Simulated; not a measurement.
## Worked example: the enthalpy of CBrF3 + C3H7F → CF4 + C3H7Br

Gas-phase species: CBrF3 `FC(F)(F)Br`, singlet; C3H7F (2-fluoropropane) `CC(C)F`, singlet; CF4 (tetrafluoromethane) `FC(F)(F)F`, singlet; C3H7Br (2-bromopropane) `CC(C)Br`, singlet. The partners trade Br for F; both sit on C, so the bond types are kept.

Shapes, held fixed at every level: PBE0-D4/def2-TZVP. Programs: an electronic-structure code. The zero-point and thermal terms to 298 K, harmonic and unscaled (PBE0-D4/def2-TZVP), stand in the table.

At MP2/def2-SVP; 1 Eh = 2625.50 kJ/mol:

| species | energy (Eh) | H(298 K) − E (kJ/mol) | tabulated ΔfH (kJ/mol) |
| --- | --- | --- | --- |
| CBrF3 | -2908.916451 | 52.7 | -652.2 |
| C3H7F | -217.574436 | 267.6 | -293.5 |
| CF4 | -436.154542 | 58.0 | -933.4 |
| C3H7Br | -2690.372357 | 264.0 | -99.4 |

Q: Work out the reaction enthalpy at 298 K from the calculation and from the table of heats.

A: 
1. Electronic: (-436.154542) + (-2690.372357) − [(-2908.916451) + (-217.574436)] = -0.036012 Eh = -94.5 kJ/mol.
2. Zero-point and thermal: (58.0) + (264.0) − [(52.7) + (267.6)] = +1.7 kJ/mol.
3. Computed ΔH = -92.8 kJ/mol.
4. From the heats of formation (Active Thermochemical Tables, CRC Handbook of Chemistry and Physics): (-933.4) + (-99.4) − [(-652.2) + (-293.5)] = -87.1 kJ/mol.
5. Computed less tabulated: -5.7 kJ/mol. Tabulated heats carry uncertainties of their own. The tabulated value of C3H7F is in doubt (older tables, estimates, or at odds with other calculations) and kept here.

Relativity is left out for Br. Outer-core shells of Br are correlated, in sets that cover them unevenly.

Timing: 8 timed runs behind this (inputs of 5 to 11 atoms) took 1.6 s to 2.5 min of wall time each (median 15 s), on 2 to 4 threads of Arm Neoverse V1 or Arm Neoverse V2 (where recorded). Launch command of the longest: `dft run in.yaml --threads 4 --pin off --events-out ev --progress --plain --max-ram 10444MiB`. Some hosts were shared with other jobs. The program was a development build.
